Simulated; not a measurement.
HSi, SMILES `[SiH+]` (charge 1, multiplicity 3).

Z-matrix (Å, degrees):
```
Si
H 1 1.5581
```
Charge +1, spin multiplicity 3. This triplet is an excited state; the ground state of SiH⁺ is a closed-shell singlet.

### Question
Give the CASSCF energy (equal to the ROHF energy for a triplet in this active space) and the corrected energy for frozen-core SC-NEVPT2@CASSCF(2e,2o)/cc-pVTZ // B3LYP-D3(BJ)/def2-TZVP.

### Answer

```yaml
CASSCF energy: -289.1015 Ha
corrected_energy: -289.1548 Ha
```
